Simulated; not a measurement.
# Molecular dynamics of C$_{4}$H$_{11}$B

Input:

```yaml
crystal:
  periodic: [false, false, false]
  atoms:
    - { symbol: B, position_ang: [-0.6304, 0.2643, 0.3715] }
    - { symbol: C, position_ang: [1.1075, -0.0302, -0.2011] }
    - { symbol: C, position_ang: [1.0527, -1.0092, -1.3736] }
    - { symbol: C, position_ang: [-1.0849, 1.3634, -0.4569] }
    - { symbol: H, position_ang: [0.2257, 1.0573, -0.0546] }
    - { symbol: C, position_ang: [-1.0351, -0.3227, 1.7829] }
    - { symbol: H, position_ang: [1.7723, 0.7954, -0.4876] }
    - { symbol: H, position_ang: [1.5772, -0.5058, 0.6602] }
    - { symbol: H, position_ang: [2.0525, -1.3266, -1.6774] }
    - { symbol: H, position_ang: [0.5678, -0.5473, -2.2306] }
    - { symbol: H, position_ang: [0.4811, -1.8952, -1.1061] }
    - { symbol: H, position_ang: [-0.7304, 1.6136, -1.4491] }
    - { symbol: H, position_ang: [-1.9584, 1.9624, -0.2173] }
    - { symbol: H, position_ang: [-0.4279, 0.1068, 2.5793] }
    - { symbol: H, position_ang: [-2.0759, -0.1244, 2.0281] }
    - { symbol: H, position_ang: [-0.8939, -1.4017, 1.8325] }
magnetization:
  spin_polarized: true
basis:
  gaussian: { orbitals: "6-31G" }
hamiltonian:
  xc: blyp
  dispersion: d4
md:
  timestep: 0.5
  n_steps: 150
  ensemble: nve
  temperature: 100.0
  initial_velocities: maxwell_boltzmann
  seed: 293793
```

Run as:

```bash
$ dft run input.yaml --threads 1 --pin off --max-ram 2048MiB --backend cpu --events-out ev --progress --plain --runs-dir out
```

It starts from a rough guess of a transition structure, not a stationary point.

Output, in part (step lines, the closing report, with atoms numbered from 0):

```
md step     0: t =     0.00 fs  T =   100.0 K  F+E_penalty+E_count = -4997.24218050 eV  E_kin = 0.180964 eV  conserved = -4997.06121650 eV  (27 SCF iters)
[... lines left out ...]
Total energy: -4998.76072844 eV, -183.7010684883 hartree
Atom 0 at    -0.379095     0.279917     0.376939 Å, force     1.483017    -0.534225    -0.858569 eV/Å
Atom 1 at     1.131281    -0.304745    -0.058626 Å, force    -0.211721     2.482578    -0.331701 eV/Å
Atom 2 at     0.916957    -0.992837    -1.366477 Å, force    -1.794504     0.138962    -2.365939 eV/Å
Atom 3 at    -1.164715     1.361810    -0.519978 Å, force     1.837160     2.680621     0.896410 eV/Å
Atom 4 at    -2.237948     1.431407    -0.459246 Å, force    -1.357201    -1.674004    -1.324186 eV/Å
Atom 5 at    -0.926149    -0.215984     1.725553 Å, force    -0.307520     1.245244     1.781267 eV/Å
Atom 6 at     1.831442     0.513840    -0.449126 Å, force    -0.566425    -0.024606     1.098273 eV/Å
Atom 7 at     1.763666    -0.877203     0.592525 Å, force    -0.066250    -0.593629     1.296825 eV/Å
Atom 8 at     1.833139    -1.383214    -1.827736 Å, force     0.008852    -0.335859    -0.052400 eV/Å
Atom 9 at     0.578535    -0.097583    -1.982407 Å, force     0.127202    -1.313460    -0.470114 eV/Å
Atom 10 at     0.065910    -1.742542    -1.415685 Å, force     0.881528     0.302716     0.098386 eV/Å
Atom 11 at    -1.302095     2.411693     0.036752 Å, force     1.762888    -1.057135    -0.050292 eV/Å
Atom 12 at    -0.612535     1.682721    -1.482047 Å, force    -1.347407    -0.639824     0.906040 eV/Å
Atom 13 at    -0.148031     0.373960     2.356458 Å, force    -0.601012    -0.927791    -0.124438 eV/Å
Atom 14 at    -1.858075     0.327394     1.956685 Å, force    -0.411648    -0.248460     0.150514 eV/Å
Atom 15 at    -1.032022    -1.249698     2.145292 Å, force     0.563042     0.498872    -0.650074 eV/Å
Dipole moment:    -0.068632     0.130345     0.083844 e Å
```

The steps, from the saved trajectory:

```tsv
time (fs)	T (K)	potential energy less start (eV)	conserved less start (meV/atom)
0	100	0.000	0.00
2.5	117	-0.030	0.02
5	188	-0.160	0.02
7.5	317	-0.391	0.08
10	710	-1.104	0.03
12.5	1236	-2.059	-0.23
15	1330	-2.227	-0.07
17.5	1257	-2.095	-0.05
20	1229	-2.044	-0.06
22.5	1256	-2.095	-0.16
25	1065	-1.751	-0.34
27.5	863	-1.381	-0.08
30	939	-1.522	-0.25
32.5	747	-1.169	0.14
35	1115	-1.842	-0.27
37.5	1078	-1.770	-0.05
40	1034	-1.693	-0.13
42.5	1067	-1.751	-0.08
45	1093	-1.798	-0.05
47.5	1079	-1.776	-0.29
50	719	-1.118	0.19
52.5	857	-1.373	-0.26
55	783	-1.236	0.00
57.5	957	-1.552	-0.10
60	1190	-1.976	-0.25
62.5	1063	-1.742	0.03
65	1101	-1.812	-0.09
67.5	1139	-1.882	-0.04
70	1182	-1.961	-0.18
72.5	984	-1.601	-0.04
75	939	-1.518	-0.05
```

All steps were run. The conserved energy stayed within 0.43 meV per atom of its start (net change -0.049 meV per atom), so the integration is sound. The kinetic energy rose, since the run started high on the potential surface and went downhill. A run of 0.075 ps of so small a system gives no equilibrium averages. The orbitals were unrestricted but ended closed-shell. Limits of this set-up: no polarisation functions.

The planned step would form C2–H5 and break B1–C2, C4–H5. These pairs go: C2–H5 1.41 → 3.81 Å, B1–C2 1.85 → 1.68 Å, C4–H5 1.40 → 1.08 Å. In the last frame they stand as before the step (other bonds may differ from the relaxed reactants and products). Also parted: B1–H5 1.24 → 2.34 Å. It ends as one piece, C4H11B. Pairs count as bonded within 1.25 times the sum of covalent radii (0.12 Å more for H–H).

Last frame:

```xyz
16
Properties=species:S:1:pos:R:3
B -0.379 0.280 0.377
C 1.131 -0.305 -0.059
C 0.917 -0.993 -1.367
C -1.165 1.362 -0.520
H -2.238 1.431 -0.459
C -0.926 -0.216 1.726
H 1.831 0.514 -0.449
H 1.764 -0.877 0.593
H 1.833 -1.383 -1.828
H 0.579 -0.098 -1.982
H 0.066 -1.742 -1.416
H -1.302 2.412 0.037
H -0.613 1.683 -1.482
H -0.148 0.374 2.357
H -1.858 0.327 1.957
H -1.032 -1.250 2.145
```

The run took 13 min on 1 thread of Arm Neoverse V1, with other jobs on the host, peak memory 0.16 GiB.
